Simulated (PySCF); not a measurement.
# Cf⁷⁹⁺ (californium, charge +79) across methods

[Ar] 3d1, 2D determinant. All numbers are calculated (PySCF 2.14, the spin-free X2C one-electron Hamiltonian (Gaussian nucleus), in an uncontracted even-tempered set (16 s from 28 bohr⁻², ratio 2.5; 13 p from 37 bohr⁻², ratio 2.5; 7 d from 37 bohr⁻², ratio 2.5; 4 f from 130 bohr⁻², ratio 2.7; 3 g from 190 bohr⁻², ratio 2.7)).

| method | E (hartree) | mean ε 3p α (eV) | mean ε 3p β (eV) | mean ε 3d α (eV) | Σ⟨r²⟩ (bohr²) | ⟨S²⟩ |
| --- | --- | --- | --- | --- | --- | --- |
| B97-3 | -25137.85 | -11464.4 | -11452.8 | -10510.8 | 0.1950 | 0.750 |
| B3LYP | -25138.71 | -11457.8 | -11446.8 | -10505.2 | 0.1950 | 0.750 |
| LDA | -25120.29 | -11434.3 | -11425.1 | -10479.8 | 0.1951 | 0.750 |
| r2SCAN | -25138.53 | -11448.0 | -11437.5 | -10493.1 | 0.1950 | 0.750 |
| PBE | -25139.68 | -11437.9 | -11428.9 | -10484.8 | 0.1950 | 0.750 |
| UHF | -25134.04085 | -11534.7 | -11515.8 | -10581.1 | 0.1951 | 0.750 |
| PBE0 | -25138.50 | -11462.6 | -11451.2 | -10509.3 | 0.1950 | 0.750 |

Spin-orbit coupling, absent here, splits the open shell strongly.
